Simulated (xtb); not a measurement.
C$_{7}$H$_{7}$O, charge -1, singlet, geometry from GFN2-xTB (a state made from the parent by changing its charge). Base run: GFN0-xTB (xtb).

Geometry (Å):
```xyz
15

C     -2.8044    -0.3198    -0.1049
C     -1.3103    -0.1442    -0.0390
C     -0.4584    -1.2454     0.0217
C      0.9057    -1.1046     0.0666
C      1.5491     0.1746     0.0527
O      2.8020     0.3140     0.0937
C      0.6421     1.2799    -0.0103
C     -0.7204     1.1165    -0.0545
H     -3.1460    -1.0649     0.6178
H     -3.1236    -0.6560    -1.0976
H     -3.3136     0.6210     0.1077
H     -0.8947    -2.2436     0.0357
H      1.5382    -1.9854     0.1161
H      1.0662     2.2791    -0.0217
H     -1.3623     1.9957    -0.1012
```
Charge -1, spin multiplicity 1.
All else is at xtb's defaults.
Base energy -23.38011 Eh.

Each row names what was changed in the base input (with any setting that the change needs).

| change | ΔE vs base (kJ/mol) | HOMO-LUMO gap (eV) |
|---|---|---|
| base | 0.00 | 3.39 |
| acc = 0.1 | 0.00 | 3.39 |
| etemp = 10 | 0.00 | 3.39 |
